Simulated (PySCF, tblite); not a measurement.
Compound: 1,3-dichloropentane, C5H10Cl2.
Atom-mapped SMILES: `[CH3:1][CH2:2][C@@H:3]([Cl:4])[CH2:5][CH2:6][Cl:7]` (hydrogens: H8, H9, H10 on C1; H11, H12 on C2; H13 on C3; H14, H15 on C5; H16, H17 on C6)

Computed with GFN2-xTB (tblite), gas phase: nudged elastic band of 9 images (0 to 8), spring 0.2 eV/Å², climbing image at the end, force threshold 0.05 eV/Å. No saddle search or frequency run followed, so the top image need not be a first-order saddle, and its height can exceed the method's true barrier by a kcal/mol or more.

Path: rotation about C2–C3 (chain CH2 carbon, sp3 C–Cl carbon), followed by the dihedral C1–C2–C3–C5.

Image 0 (start, dihedral -176°):
```
atom  x, y, z in Å
C1      2.349   -0.904   -0.217
C2      1.369    0.244   -0.006
C3     -0.047   -0.245    0.271
Cl4    -0.060   -1.162    1.815
C5     -1.052    0.898    0.376
C6     -2.484    0.413    0.528
Cl7    -3.028   -0.430   -0.950
H8      2.033   -1.527   -1.050
H9      3.342   -0.517   -0.433
H10     2.408   -1.522    0.674
H11     1.704    0.866    0.826
H12     1.341    0.867   -0.903
H13    -0.363   -0.954   -0.498
H14    -0.971    1.515   -0.522
H15    -0.806    1.517    1.242
H16    -3.167    1.248    0.679
H17    -2.575   -0.296    1.351
```

Image 8 (end, +0.011 eV, dihedral -72°):
```
atom  x, y, z in Å
C1      1.944   -0.493   -0.752
C2      1.509    0.007    0.621
C3      0.027   -0.235    0.887
Cl4    -0.285    0.049    2.635
C5     -0.893    0.672    0.079
C6     -2.361    0.309    0.238
Cl7    -2.699   -1.285   -0.494
H8      1.475    0.075   -1.551
H9      3.021   -0.393   -0.855
H10     1.683   -1.542   -0.876
H11     2.086   -0.517    1.386
H12     1.723    1.074    0.716
H13    -0.226   -1.283    0.707
H14    -0.619    0.597   -0.975
H15    -0.755    1.706    0.401
H16    -3.000    1.029   -0.272
H17    -2.638    0.242    1.290
```

Q: What do the inner images look like?

A: 
Image 1: +0.014 eV, dihedral -164°
```
atom  x, y, z in Å
C1      2.324   -0.898   -0.299
C2      1.389    0.241    0.089
C3     -0.035   -0.239    0.351
Cl4    -0.101   -1.068    1.942
C5     -1.051    0.899    0.345
C6     -2.484    0.413    0.500
Cl7    -2.970   -0.578   -0.904
H8      1.963   -1.393   -1.200
H9      3.323   -0.517   -0.496
H10     2.386   -1.634    0.498
H11     1.772    0.747    0.978
H12     1.355    0.971   -0.722
H13    -0.321   -0.990   -0.389
H14    -0.949    1.434   -0.603
H15    -0.829    1.593    1.159
H16    -3.180    1.249    0.549
H17    -2.598   -0.217    1.383
```

Image 2: +0.048 eV, dihedral -151°
```
atom  x, y, z in Å
C1      2.285   -0.880   -0.387
C2      1.411    0.230    0.183
C3     -0.023   -0.235    0.442
Cl4    -0.138   -0.936    2.091
C5     -1.043    0.891    0.312
C6     -2.477    0.406    0.461
Cl7    -2.912   -0.699   -0.875
H8      1.873   -1.240   -1.328
H9      3.291   -0.511   -0.574
H10     2.347   -1.716    0.306
H11     1.846    0.604    1.111
H12     1.380    1.062   -0.525
H13    -0.286   -1.045   -0.243
H14    -0.916    1.347   -0.672
H15    -0.850    1.649    1.074
H16    -3.180    1.237    0.421
H17    -2.615   -0.153    1.386
```

Image 3: +0.082 eV, dihedral -138°
```
atom  x, y, z in Å
C1      2.239   -0.847   -0.470
C2      1.432    0.212    0.272
C3     -0.012   -0.234    0.529
Cl4    -0.183   -0.795    2.228
C5     -1.029    0.873    0.277
C6     -2.466    0.397    0.421
Cl7    -2.858   -0.812   -0.835
H8      1.779   -1.068   -1.432
H9      3.252   -0.494   -0.648
H10     2.291   -1.766    0.108
H11     1.918    0.444    1.221
H12     1.415    1.131   -0.318
H13    -0.257   -1.100   -0.091
H14    -0.871    1.250   -0.737
H15    -0.859    1.691    0.982
H16    -3.168    1.220    0.295
H17    -2.629   -0.088    1.383
```

Image 4 (top): +0.098 eV, dihedral -125°
```
atom  x, y, z in Å
C1      2.184   -0.800   -0.546
C2      1.451    0.185    0.357
C3     -0.002   -0.236    0.612
Cl4    -0.228   -0.645    2.348
C5     -1.007    0.848    0.238
C6     -2.449    0.385    0.380
Cl7    -2.811   -0.919   -0.786
H8      1.684   -0.879   -1.510
H9      3.206   -0.468   -0.717
H10     2.216   -1.787   -0.090
H11     1.982    0.268    1.306
H12     1.459    1.175   -0.104
H13    -0.234   -1.153    0.065
H14    -0.819    1.143   -0.797
H15    -0.856    1.718    0.881
H16    -3.146    1.197    0.172
H17    -2.639   -0.021    1.374
```

Image 5: +0.088 eV, dihedral -112°
```
atom  x, y, z in Å
C1      2.124   -0.740   -0.614
C2      1.469    0.151    0.436
C3      0.007   -0.239    0.690
Cl4    -0.267   -0.488    2.449
C5     -0.980    0.814    0.198
C6     -2.429    0.372    0.341
Cl7    -2.772   -1.019   -0.726
H8      1.592   -0.677   -1.560
H9      3.155   -0.433   -0.777
H10     2.126   -1.777   -0.286
H11     2.033    0.080    1.366
H12     1.511    1.192    0.110
H13    -0.216   -1.200    0.222
H14    -0.761    1.026   -0.851
H15    -0.840    1.732    0.775
H16    -3.114    1.169    0.052
H17    -2.645    0.048    1.359
```

Image 6: +0.059 eV, dihedral -99°
```
atom  x, y, z in Å
C1      2.062   -0.668   -0.670
C2      1.484    0.109    0.508
C3      0.015   -0.242    0.760
Cl4    -0.296   -0.325    2.530
C5     -0.949    0.773    0.158
C6     -2.405    0.358    0.303
Cl7    -2.742   -1.113   -0.653
H8      1.509   -0.461   -1.583
H9      3.102   -0.392   -0.827
H10     2.021   -1.738   -0.478
H11     2.068   -0.116    1.401
H12     1.571    1.181    0.322
H13    -0.207   -1.242    0.377
H14    -0.704    0.898   -0.899
H15    -0.813    1.734    0.661
H16    -3.075    1.135   -0.065
H17    -2.647    0.120    1.339
```

Image 7: +0.027 eV, dihedral -86°
```
atom  x, y, z in Å
C1      2.001   -0.586   -0.715
C2      1.497    0.059    0.573
C3      0.021   -0.247    0.824
Cl4    -0.314   -0.159    2.589
C5     -0.916    0.724    0.117
C6     -2.381    0.343    0.267
Cl7    -2.723   -1.199   -0.567
H8      1.441   -0.231   -1.577
H9      3.050   -0.346   -0.867
H10     1.904   -1.668   -0.664
H11     2.087   -0.315    1.411
H12     1.637    1.141    0.527
H13    -0.207   -1.276    0.531
H14    -0.651    0.758   -0.942
H15    -0.776    1.724    0.539
H16    -3.031    1.094   -0.179
H17    -2.646    0.197    1.315
```

The largest changes of bonds and angles from start to top: C2–C3 1.524 → 1.534 Å, C3–Cl4 1.795 → 1.798 Å, C3–C2–H12 108.0 → 109.0°, C2–C3–Cl4 109.1 → 110.0°, H11–C2–H12 108.0 → 107.2°. GFN2-xTB torsional profiles can miss by a kcal/mol or more and can put conformers in the wrong order.

Q: What do single points at PBE0/pcSseg-1 (PySCF, no dispersion term) give on some images?

A: 
```csv
image,GFN2-xTB E (eV),DFT E (eV),HOMO (eV),LUMO (eV),dipole (D)
0,0.000,0.000,-8.36,0.89,2.31
2,0.048,0.068,-8.34,0.81,2.40
4,0.098,0.158,-8.31,0.73,2.41
6,0.059,0.111,-8.30,0.76,2.39
8,0.011,0.032,-8.31,0.79,2.33
```

Energies count from image 0 at each level. At the GFN2-xTB top the DFT energy is 3.7 kcal/mol against 2.3; the geometries weren't optimised at the DFT level.

The cost below is that of the whole band run. Time: 2.6 s of wall time; peak memory 0.18 GiB. Hardware: one thread, Arm Neoverse V1 (aarch64), on a shared host.
